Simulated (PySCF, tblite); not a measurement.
Isomers of C6H8N2. Computed with GFN2-xTB (tblite): harmonic, unscaled wavenumbers at the GFN2-xTB geometry, gas phase. The method is semi-empirical: single wavenumbers can be off by several per cent or more. One conformer each.

Electronic energies: PBE0/pcSseg-1 single points on the GFN2-xTB geometries (PySCF, gas phase).

| SMILES | electronic energy, lowest = 0 (kcal/mol) |
| --- | --- |
| [H]/N=C(\CC#N)C1CC1 | 40.9 |
| NNc1ccccc1 | 21.3 |
| CNc1ccncc1 | 4.1 |
| CNc1ccccn1 | 0.0 |
| c1n[nH]cc1C1CC1 | 31.1 |
| c1cn(C2CC2)cn1 | 24.1 |
| [H]/N=C\[C@H]1C=C(N=C)C1 | 66.3 |
| CNc1cccnc1 | 7.3 |

Q: How do GFN2-xTB zero-point energies change the relative energies?

A: 
```csv
SMILES,ZPE (kcal/mol),of it from modes above 1550 cm⁻¹,electronic (kcal/mol),"with ZPE, lowest = 0 (kcal/mol)",lowest mode (cm⁻¹),rings
CNc1ccccn1,81.0,39.8,0.0,0.0,86,1
CNc1ccncc1,81.1,39.8,4.1,4.2,99,1
CNc1cccnc1,81.0,39.7,7.3,7.3,97,1
NNc1ccccc1,81.2,43.1,21.3,21.5,103,1
c1cn(C2CC2)cn1,81.9,35.6,24.1,25.0,43,2
c1n[nH]cc1C1CC1,82.1,38.3,31.1,32.2,58,2
[H]/N=C(\CC#N)C1CC1,80.2,41.3,40.9,40.1,41,1
[H]/N=C\[C@H]1C=C(N=C)C1,79.0,42.1,66.3,64.4,49,1
```

The zero-point energies span 3.1 kcal/mol, from `[H]/N=C\[C@H]1C=C(N=C)C1` to `c1n[nH]cc1C1CC1`. The order is unchanged.

Q: And how do the electronic energies of GFN2-xTB itself compare?

A: `CNc1ccccn1` 0.0; `CNc1ccncc1` 2.1; `CNc1cccnc1` 4.2; `NNc1ccccc1` 28.3; `c1cn(C2CC2)cn1` 5.5; `c1n[nH]cc1C1CC1` 19.0; `[H]/N=C(\CC#N)C1CC1` 49.0; `[H]/N=C\[C@H]1C=C(N=C)C1` 65.2 kcal/mol, lowest = 0. Against the energies above, taken from the same isomer `CNc1ccccn1`, the largest difference is 18.6 kcal/mol.

Q: What do entropy and thermal enthalpy add at 298.15 K and 1 bar (rigid rotor, harmonic oscillator, one conformer each)?

A: 
```tsv
SMILES	point group	symmetry number	S (cal/(mol K))	H − H(0) (kcal/mol)	ZPE + H − H(0) − TS (kcal/mol)
CNc1ccccn1	C1	1	85.0	5.32	61.0
CNc1ccncc1	C1	1	84.5	5.29	61.2
CNc1cccnc1	C1	1	84.2	5.26	61.2
NNc1ccccc1	C1	1	83.3	5.18	61.6
c1cn(C2CC2)cn1	C1	1	83.2	4.87	61.9
c1n[nH]cc1C1CC1	Cs	1	82.7	4.88	62.3
[H]/N=C(\CC#N)C1CC1	C1	1	91.0	5.76	58.8
[H]/N=C\[C@H]1C=C(N=C)C1	C1	1	90.5	5.79	57.8
```

Wall time of the runs with 16 atoms in the input, where recorded: PBE0/pcSseg-1 NMR shielding in PySCF (8 runs), 19 s to 2 min each. They ran on one thread of various Arm Neoverse and Intel Xeon processors (where recorded). The times give a sense of scale. Some hosts were shared with other jobs.
